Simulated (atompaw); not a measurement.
What the settings do to the PAW (atompaw) potential of plutonium (Pu)

Base potential:

```
Element                 : plutonium
Generator               : atompaw 4.2.0.5
Type                    : PAW
Functional              : PBEsol
Relativity              : scalar-relativistic
Frozen core             : [Xe] 4f14 5d10
Valence charge          : 16
Reference configuration : 5f6 6s2 6p6 6d0 7s2 7p0
Partial waves           : 6s (bound); 7s (bound); 6p (bound); 7p (bound, empty); 6d (bound, empty); 6d channel at 1.3 Ry; 5f (bound); 5f channel at 0.55 Ry
Local potential         : bessel scheme, radius 2.20 bohr
Core correction         : smooth core density matched at 1.80 bohr
Augmentation charge     : besselshape compensation charge, radius 2.70 bohr; PAW radius 3.00 bohr; waves and projectors: bloechl
```

Cutoffs, loose and tight: the cutoffs (Ry, on a coarse ladder) from which the occupation-weighted sum of valence levels, in a spherical-Bessel basis at the reference potential, stays within 10 and 1 mRy of its value at 400 Ry. They see the waves, projectors and local potential, not the compensation charge or the core. A dash means not determined.

Cutoffs are not given where the Bessel-basis levels miss the radial ones by over 6 mRy, ghosts where they miss by over 20 mRy; a channel whose overlap is not positive is not tested.

```csv
change,outcome,"cutoff, loose","cutoff, tight",bound ghosts
base,generated,25 Ry,35 Ry,none
"augmentation besselshape compensation charge, radius 1.76 bohr; PAW radius 3.00 bohr; waves and projectors: bloechl",generated,25 Ry,35 Ry,none
functional PBE,generated,25 Ry,35 Ry,none
"all radii scaled by about 1.19 (s 1.84, p 3.26, d 3.56, f 1.42 bohr); local potential bessel scheme, radius 2.62 bohr; augmentation besselshape compensation charge, radius 3.20 bohr; PAW radius 3.56 bohr; waves and projectors: bloechl; core correction smooth core density matched at 2.14 bohr",generated,18 Ry,25 Ry,none
core correction smooth core density matched at 1.72 bohr,generated,25 Ry,35 Ry,none
"waves 6s (bound): rc 1.55 bohr; 7s (bound): rc 3.00 bohr; 6p (bound): rc 2.75 bohr; 7p (bound): rc 2.70 bohr; 6d (bound): rc 3.00 bohr; 6d channel at 1.3 Ry: rc 3.00 bohr; 5f (bound): rc 1.20 bohr; 5f channel at 0.55 Ry: rc 3.00 bohr; augmentation besselshape compensation charge, radius 2.70 bohr; PAW radius 3.00 bohr; waves and projectors: custom polynom2 7 10 vanderbiltortho",generated,–,–,not determined
```

**Question.** What comes out with this change to the base: core [Xe] 4f14, valence charge 26; reference 5d10 5f6 6s2 6p6 6d0 7s2 7p0; waves now 6s (bound); 7s (bound); 6p (bound); 7p (bound); 5d (bound); 6d (bound); 5f (bound); 5f channel at 4.95 Ry; local potential bessel scheme, radius 2.30 bohr; core correction smooth core density matched at 2.00 bohr; augmentation besselshape compensation charge, radius 2.25 bohr; PAW radius 3.00 bohr; waves and projectors: bloechl?

**Answer.** outcome: generated; cutoff, loose: 35 Ry; cutoff, tight: 45 Ry; bound ghosts: none.

**Question.** What comes out with this change to the base: wave 6d channel at 1.3 Ry becomes 6d channel at 0.04 Ry?

**Answer.** outcome: failed: atompaw: The overlap operator has at least one negative eigenvalue!. Cause: the overlap operator built from these waves and projectors is not positive definite.

**Question.** What comes out with this change to the base: local potential bessel scheme, radius 1.64 bohr?

**Answer.** outcome: generated; cutoff, loose: 35 Ry; cutoff, tight: 40 Ry; bound ghosts: none.

Run times: 9 timed runs behind this (1 unconverged or failed) lasted 16 to 22 s of wall time each (median 20 s), on one thread (processor not recorded).
